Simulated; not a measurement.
Pt III, configuration [Kr] 4d10 4f14 5s1 5p6 5d8 6p1 (not the ground configuration).

All-electron calculation, scalar-relativistic Kohn-Sham, RPBE, spin-polarised, spherical densities, finite nucleus; open shells are filled with parallel spins first (spin-orbit coupling, left out, can overturn this in heavy ions); Fermi nuclear charge, rms radius 5.427 fm. Program: a radial shooting solver on a logarithmic mesh with Libxc functionals.

Energy parts (eV):
part                       energy
total                  -500829.09
kinetic                 558269.53
electron-nucleus      -1242088.08
Hartree                 192611.49
exchange-correlation     -9622.03

Orbitals (lengths in bohr, moments of r in powers of bohr; r(90%) holds 90 % of the orbital's charge):
| orbital | occ. | eigenvalue (eV) | r(90%) | <r> | <r^2> | <r^4> |
|---|---|---|---|---|---|---|
| 1s up | 1 | -78430.90 | 0.0313 | 0.01715 | 0.0004062 | 4.520e-07 |
| 1s down | 1 | -78430.70 | 0.0313 | 0.01715 | 0.0004062 | 4.520e-07 |
| 2s up | 1 | -13804.78 | 0.112 | 0.07236 | 0.006203 | 0.00006658 |
| 2s down | 1 | -13804.50 | 0.112 | 0.07236 | 0.006203 | 0.00006658 |
| 2p up | 3 | -11970.93 | 0.106 | 0.06523 | 0.005202 | 0.00005365 |
| 2p down | 3 | -11970.68 | 0.106 | 0.06523 | 0.005202 | 0.00005365 |
| 3s up | 1 | -3266.202 | 0.274 | 0.1871 | 0.04004 | 0.002414 |
| 3s down | 1 | -3266.019 | 0.274 | 0.1871 | 0.04004 | 0.002414 |
| 3p up | 3 | -2731.876 | 0.281 | 0.1882 | 0.04105 | 0.002641 |
| 3p down | 3 | -2731.682 | 0.281 | 0.1882 | 0.04105 | 0.002641 |
| 3d up | 5 | -2151.728 | 0.264 | 0.1704 | 0.03401 | 0.002032 |
| 3d down | 5 | -2151.484 | 0.264 | 0.1704 | 0.03401 | 0.002031 |
| 4s up | 1 | -726.0914 | 0.595 | 0.4151 | 0.1944 | 0.05461 |
| 4s down | 1 | -725.7224 | 0.595 | 0.4151 | 0.1944 | 0.05456 |
| 4p up | 3 | -550.7939 | 0.641 | 0.4418 | 0.2219 | 0.07293 |
| 4p down | 3 | -550.4130 | 0.640 | 0.4417 | 0.2217 | 0.07276 |
| 4d up | 5 | -337.6439 | 0.699 | 0.4681 | 0.2532 | 0.1020 |
| 4d down | 5 | -337.1691 | 0.698 | 0.4677 | 0.2527 | 0.1014 |
| 5s up | 1 | -131.5327 | 1.35 | 0.9454 | 1.002 | 1.451 |
| 5s down | 0 | -129.2091 | 1.35 | 0.9445 | 1.000 | 1.449 |
| 4f up | 7 | -100.7463 | 0.830 | 0.5148 | 0.3223 | 0.2158 |
| 4f down | 7 | -100.0561 | 0.826 | 0.5128 | 0.3193 | 0.2109 |
| 5p up | 3 | -84.9992 | 1.57 | 1.085 | 1.327 | 2.636 |
| 5p down | 3 | -82.5972 | 1.57 | 1.085 | 1.329 | 2.649 |
| 5d up | 5 | -32.0971 | 2.23 | 1.470 | 2.507 | 10.68 |
| 5d down | 3 | -29.8646 | 2.25 | 1.483 | 2.556 | 11.26 |
| 6p up | 1 | -16.6262 | 4.35 | 2.993 | 10.08 | 152.3 |
| 6p down | 0 | -15.3648 | 4.39 | 3.041 | 10.36 | 158.9 |

The highest occupied level is 6p up at -16.626 eV. The configuration is held as typed, so some empty levels lie below it. Spin moment in Bohr magnetons: 4. The density falls to 0.001 e/bohr^3 at r = 4.05 bohr. The electron density at the nucleus is 2.117e+06 e/bohr^3 (large components only). Summed over all electrons, <r^2> = 48.70 bohr^2, which gives a Langevin (diamagnetic) susceptibility term of -38.6 x 10^-6 cm^3/mol.

Timing: the calculation behind this needed 0.28 s of wall time on one thread (processor not recorded).
